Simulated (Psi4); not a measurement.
Cl₂OTa (SMILES [O]=[Ta]([Cl])[Cl]), doublet, geometry from GFN2-xTB (such geometries of metal compounds can be far from the true shape) (the multiplicity is a formal guess) (core potentials on Ta); M06/def2-SV(P) run with Psi4.

This input is right and runs as meant.

Here is a job for Psi4.
```
memory 2 GB

molecule {
0 2
Ta   -0.16574154   -0.14786871   -0.03004615
O    -1.42197494   -1.26863555   -0.25778010
Cl   -0.33742720    1.93896960   -0.71580246
Cl    1.71830554   -0.70699898    0.96613244
}

set {
  basis def2-sv(p)
  reference uks
}

energy('m06')
print_variables()
```

It converges to -1052.33232 Eh.

Edit:
```diff
-O    -1.42197494   -1.26863555   -0.25778010
+O    -0.35417655   -0.31598374   -0.06420624
```

**Question.** What does the program do after this edit?

**Answer.** Atom 2 was placed far too close to atom 1. The run ends without an error, but with the wrong result: -900.03683 Eh against -1052.33232 Eh for the correct input (152.30 Eh). Signs: nuclear repulsion 424.24 Eh in place of 221.47 Eh; <S^2> 0.76 in place of 0.75.

Edit:
```diff
 molecule {
-0 2
+0 4
```

**Question.** Predict the outcome of the edited job.

**Answer.** The multiplicity was typed as 4. The run ends without an error, but with the wrong result: -1052.15822 Eh against -1052.33232 Eh for the correct input (109.3 kcal/mol). Signs: <S^2> 3.76 in place of 0.75.

Edit:
```diff
 set {
-  basis def2-sv(p)
+  basis def2-svv(p)
   reference uks
```

**Question.** Predict the outcome of the edited job.

**Answer.** The basis name is misspelt as def2-svv(p). The program stops before any SCF cycle: `psi4.driver.qcdb.exceptions.BasisSetNotFound: BasisSet::construct: Unable to find a basis set for atom 1 for key BASIS among:`.

Edit:
```diff
 set {
-  basis def2-sv(p)
+  basis 6-311g**
   reference uks
```

**Question.** Predict the outcome of the edited job.

**Answer.** 6-311G** has no functions for one of the elements. The program stops before any SCF cycle: `psi4.driver.qcdb.exceptions.BasisSetNotFound: BasisSet::construct: Unable to find a basis set for atom 1 for key BASIS among:`.
